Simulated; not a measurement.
Start from `C#C[SiH2][GeH3]` and change one atom or group to get `C#C[SiH2]C#N`.

PBE0-D4/def2-TZVP geometries, multiplicity 1.

Scalar relativity is left out up to krypton.

```tsv
property	`C#C[SiH2][GeH3]`
HOMO–LUMO gap (PBE/def2-TZVPP) / eV	5.49
ideal-gas entropy at 298 K and 1 bar (rigid rotor, harmonic PBE0-D4/def2-TZVP) / J/(mol·K)	353
HOMO energy (PBE/def2-TZVPP) / eV	-6.73
size of the dipole moment (PBE/def2-TZVPP) / D	0.39
size of the dipole moment (ωB97M-V/def2-TZVPP) / D	0.47
LUMO energy (PBE0/def2-TZVPP) / eV	-0.33
```

Question: What does the change do to each property? (Best estimate.)

Answer: The calculation gave: 
```json
{"property": "HOMO–LUMO gap (PBE/def2-TZVPP) / eV", "`C#C[SiH2]C#N`": "5.71", "shift": "0.22"}
{"property": "ideal-gas entropy at 298 K and 1 bar (rigid rotor, harmonic PBE0-D4/def2-TZVP) / J/(mol·K)", "`C#C[SiH2]C#N`": "325", "shift": "-28"}
{"property": "HOMO energy (PBE/def2-TZVPP) / eV", "`C#C[SiH2]C#N`": "-7.69", "shift": "-0.96"}
{"property": "size of the dipole moment (PBE/def2-TZVPP) / D", "`C#C[SiH2]C#N`": "3.68", "shift": "3.29"}
{"property": "size of the dipole moment (ωB97M-V/def2-TZVPP) / D", "`C#C[SiH2]C#N`": "3.79", "shift": "3.32"}
{"property": "LUMO energy (PBE0/def2-TZVPP) / eV", "`C#C[SiH2]C#N`": "-1.03", "shift": "-0.70"}
```

With PBE0 the HOMO falls by 1.09 eV and the LUMO falls by 0.70 eV, so the gap widens by about 0.39 eV. PBE moves the HOMO by -0.96 eV and ωB97M-V by -1.27 eV. The zero-point energy changes by -38.5 kJ/mol with -6 modes. Dipoles are sizes alone; their direction can turn.

Positive LUMOs are unbound, so they and the gaps depend on the basis.

Wall-clock times of runs on species here (8 to 10 atoms): PBE0-D4/def2-TZVPP single point (2 runs), 3.2 to 4.7 s each; B97M-V/def2-TZVPP single point (2 runs), 7.5 to 9.5 s each; wB97M-V/def2-TZVPP single point (2 runs), 13 to 18 s each; PBE0-D4/def2-TZVP relaxation (2 runs), 23 to 28 s each; PBE0-D4/def2-TZVP vibrational analysis (2 runs), 2 to 2.3 min each. They ran on 2 to 4 threads of Arm Neoverse N1 or Arm Neoverse V2 (where recorded). Some hosts were shared, and the program was a development build.
